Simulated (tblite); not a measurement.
Record of a relaxation.

Species: C2H14BNSi3.
Numbering: `[BH2:1][Si@H:2]([NH2:3])[SiH2:4][SiH2:5][CH2:6][CH3:7]` (hydrogens: H8, H9 on B1; H10 on Si2; H11, H12 on N3; H13, H14 on Si4; H15, H16 on Si5; H17, H18 on C6; H19, H20, H21 on C7)

Computed with GFN2-xTB (tblite), gas phase: L-BFGS steps from a force-field or distance-geometry start until the largest atomic force falls under 0.01 eV/Å. 6 of its 170 geometries are shown.

Step 0: E = -562.7948 eV, largest atomic force 2.807 eV/Å
```
atom  x, y, z in Å  |  force x, y, z in eV/Å
B1      3.149    1.407   -1.275   -0.929  -0.009  -0.797
Si2     2.614    0.288    0.218    2.757  -0.409  -0.330
N3      2.951   -1.437   -0.050    0.845   0.184   0.724
Si4     0.540    0.784    0.732   -0.991   1.055   1.091
Si5    -0.953   -0.797    0.296   -0.638  -0.972  -0.044
C6     -2.476    0.089   -0.373    0.862   1.177   0.094
C7     -3.749   -0.434    0.209   -1.783   0.663  -0.030
H8      2.686    2.509   -1.362    0.582  -0.413   0.163
H9      3.443    0.896   -2.298    0.244   0.266   0.148
H10     3.490    0.701    1.353   -0.087  -0.012   0.249
H11     2.794   -2.037    0.783    0.142   0.511  -0.899
H12     3.963   -1.513   -0.290   -1.159  -0.266   0.184
H13     0.423    1.115    2.181    0.046   0.162  -0.301
H14     0.174    1.992   -0.024   -0.012   0.136   0.152
H15    -1.403   -1.466    1.528    0.092  -0.166  -0.073
H16    -0.507   -1.789   -0.669    0.008  -0.303  -0.088
H17    -2.384    1.158   -0.040    0.077  -0.701  -0.523
H18    -2.465    0.090   -1.472   -0.212   0.075   0.370
H19    -3.622   -1.061    1.111   -0.154   0.256  -0.741
H20    -4.309   -0.936   -0.596    0.064  -0.236   0.733
H21    -4.368    0.461    0.501    0.247  -0.999  -0.082
```

Step 34: E = -563.6192 eV, largest atomic force 0.268 eV/Å
```
atom  x, y, z in Å  |  force x, y, z in eV/Å
B1      3.311    1.402   -1.420   -0.172  -0.072   0.116
Si2     2.858    0.462    0.221    0.036  -0.110   0.023
N3      2.949   -1.274    0.027    0.110   0.026  -0.019
Si4     0.609    0.728    0.810   -0.055   0.241   0.104
Si5    -1.024   -0.851    0.310    0.042   0.075  -0.007
C6     -2.578    0.105   -0.296    0.026   0.030   0.055
C7     -3.925   -0.453    0.163    0.072  -0.003  -0.039
H8      3.388    2.571   -1.420    0.056  -0.035  -0.024
H9      3.369    0.860   -2.457    0.041   0.029   0.014
H10     3.704    0.843    1.393   -0.081   0.042  -0.033
H11     2.734   -1.876    0.809   -0.017   0.105  -0.064
H12     3.788   -1.623   -0.413   -0.041  -0.071  -0.016
H13     0.512    1.046    2.261    0.031  -0.034  -0.177
H14     0.152    2.007    0.198    0.057  -0.100   0.083
H15    -1.401   -1.661    1.485   -0.030   0.014  -0.088
H16    -0.601   -1.799   -0.728   -0.061  -0.055  -0.010
H17    -2.485    1.127    0.077   -0.015   0.035   0.017
H18    -2.573    0.184   -1.386    0.011  -0.010   0.054
H19    -3.855   -0.824    1.183   -0.071   0.027  -0.002
H20    -4.239   -1.269   -0.480    0.024  -0.141   0.022
H21    -4.701    0.310    0.127    0.037   0.006  -0.008
```

Step 68: E = -563.6881 eV, largest atomic force 0.062 eV/Å
```
atom  x, y, z in Å  |  force x, y, z in eV/Å
B1      3.314    1.354   -1.423   -0.001  -0.013  -0.032
Si2     2.862    0.436    0.220   -0.021   0.039  -0.044
N3      2.919   -1.291   -0.015    0.009   0.033   0.036
Si4     0.633    0.807    0.833    0.000   0.035  -0.009
Si5    -1.018   -0.735    0.304    0.012   0.027   0.011
C6     -2.605    0.193   -0.232    0.028  -0.024   0.009
C7     -3.888   -0.548    0.128    0.044  -0.021  -0.004
H8      3.515    2.509   -1.442   -0.005  -0.026   0.018
H9      3.307    0.805   -2.458    0.007   0.027   0.015
H10     3.677    0.824    1.406    0.012  -0.024  -0.007
H11     2.639   -1.889    0.745   -0.001  -0.033  -0.003
H12     3.739   -1.683   -0.451   -0.036   0.000   0.011
H13     0.578    1.049    2.290    0.000   0.007  -0.019
H14     0.215    2.124    0.297    0.027  -0.038   0.020
H15    -1.380   -1.587    1.449   -0.001  -0.008   0.004
H16    -0.684   -1.678   -0.775    0.014   0.005   0.008
H17    -2.623    1.183    0.230   -0.027  -0.030   0.001
H18    -2.575    0.361   -1.310   -0.024  -0.001   0.019
H19    -3.969   -0.662    1.207   -0.011   0.016   0.009
H20    -3.898   -1.542   -0.313    0.017  -0.010  -0.035
H21    -4.765   -0.011   -0.226   -0.042   0.041  -0.008
```

Step 101: E = -563.7025 eV, largest atomic force 0.087 eV/Å
```
atom  x, y, z in Å  |  force x, y, z in eV/Å
B1      3.312    1.326   -1.453   -0.008  -0.036   0.018
Si2     2.851    0.413    0.190   -0.014  -0.002  -0.008
N3      2.751   -1.316   -0.010    0.003   0.006  -0.008
Si4     0.668    0.929    0.868    0.027  -0.003   0.037
Si5    -0.981   -0.634    0.394    0.020  -0.018   0.009
C6     -2.604    0.210   -0.158    0.080   0.034  -0.004
C7     -3.843   -0.655    0.038    0.041   0.037  -0.010
H8      3.517    2.478   -1.442    0.019   0.020   0.004
H9      3.305    0.808   -2.503   -0.011  -0.019   0.010
H10     3.743    0.720    1.345   -0.010   0.013  -0.015
H11     2.478   -1.882    0.778   -0.014   0.011  -0.008
H12     3.489   -1.792   -0.503    0.009   0.021  -0.012
H13     0.682    1.219    2.318   -0.033  -0.012  -0.050
H14     0.261    2.234    0.308    0.017   0.004  -0.001
H15    -1.310   -1.489    1.547    0.000  -0.011   0.017
H16    -0.624   -1.564   -0.689    0.020  -0.022   0.022
H17    -2.733    1.150    0.382   -0.034  -0.005   0.019
H18    -2.514    0.476   -1.213   -0.039   0.013  -0.009
H19    -3.991   -0.868    1.095   -0.010  -0.023  -0.018
H20    -3.737   -1.601   -0.490   -0.021   0.025   0.012
H21    -4.729   -0.145   -0.336   -0.042  -0.032  -0.004
```

Step 135: E = -563.7179 eV, largest atomic force 0.029 eV/Å
```
atom  x, y, z in Å  |  force x, y, z in eV/Å
B1      3.335    1.276   -1.486    0.001  -0.019   0.019
Si2     2.822    0.422    0.175    0.019   0.019  -0.011
N3      2.628   -1.292   -0.069    0.020  -0.002   0.000
Si4     0.677    1.024    0.889   -0.004  -0.010   0.027
Si5    -0.971   -0.570    0.538   -0.013   0.007  -0.012
C6     -2.606    0.234   -0.038    0.005   0.004  -0.001
C7     -3.775   -0.742   -0.092    0.022  -0.006  -0.007
H8      3.718    2.382   -1.508   -0.009   0.004   0.005
H9      3.204    0.742   -2.520    0.003   0.016  -0.006
H10     3.742    0.673    1.323   -0.011  -0.010  -0.018
H11     2.300   -1.867    0.691   -0.004  -0.002   0.014
H12     3.351   -1.791   -0.562   -0.005   0.000   0.003
H13     0.703    1.386    2.321    0.009  -0.010  -0.022
H14     0.283    2.308    0.274   -0.008   0.002  -0.019
H15    -1.281   -1.363    1.741   -0.004   0.008   0.000
H16    -0.612   -1.562   -0.489   -0.006   0.003   0.015
H17    -2.865    1.064    0.622    0.013  -0.023  -0.003
H18    -2.459    0.668   -1.030   -0.008   0.008   0.016
H19    -3.966   -1.163    0.893   -0.007   0.001  -0.006
H20    -3.557   -1.562   -0.773    0.004   0.004   0.007
H21    -4.683   -0.248   -0.435   -0.017   0.006  -0.001
```

Step 169: E = -563.7221 eV, largest atomic force 0.010 eV/Å
```
atom  x, y, z in Å  |  force x, y, z in eV/Å
B1      3.333    1.280   -1.497    0.004  -0.002   0.005
Si2     2.830    0.401    0.152   -0.001   0.004   0.006
N3      2.637   -1.316   -0.077    0.001   0.002   0.001
Si4     0.685    1.022    0.856    0.009  -0.003   0.003
Si5    -0.988   -0.564    0.607   -0.006  -0.006   0.000
C6     -2.619    0.244    0.030    0.000  -0.001  -0.001
C7     -3.756   -0.752   -0.155    0.002   0.000  -0.002
H8      3.702    2.392   -1.490   -0.003   0.000  -0.001
H9      3.200    0.778   -2.546    0.000  -0.002   0.001
H10     3.745    0.651    1.303   -0.005   0.002  -0.004
H11     2.292   -1.876    0.686    0.004  -0.005  -0.002
H12     3.371   -1.824   -0.545   -0.003   0.000  -0.004
H13     0.734    1.459    2.264    0.000   0.000  -0.005
H14     0.284    2.269    0.173   -0.003   0.007  -0.003
H15    -1.296   -1.296    1.849    0.001  -0.001   0.003
H16    -0.661   -1.607   -0.378    0.000   0.004   0.001
H17    -2.925    1.006    0.750    0.005  -0.003   0.000
H18    -2.449    0.769   -0.913   -0.003   0.001   0.005
H19    -3.965   -1.272    0.777   -0.001   0.005   0.002
H20    -3.493   -1.496   -0.904   -0.003  -0.002  -0.003
H21    -4.669   -0.253   -0.478    0.002   0.000  -0.003
```

**Question.** Summarise the path.

**Answer.** The energy falls by 21.39 kcal/mol from step 0 to step 169; nine tenths of that is first reached at step 36. It falls at every step. The largest force goes from 2.807 to 0.010 eV/Å. Among the bonds Si2–Si4 changes most, from 2.193 to 2.341 Å; the atoms move by 0.628 Å rms after alignment.

The cost below is that of the whole relaxation. On an Intel Xeon at 2.50 GHz with one thread, no GPU, shared host, this took 4.1 s of wall time.
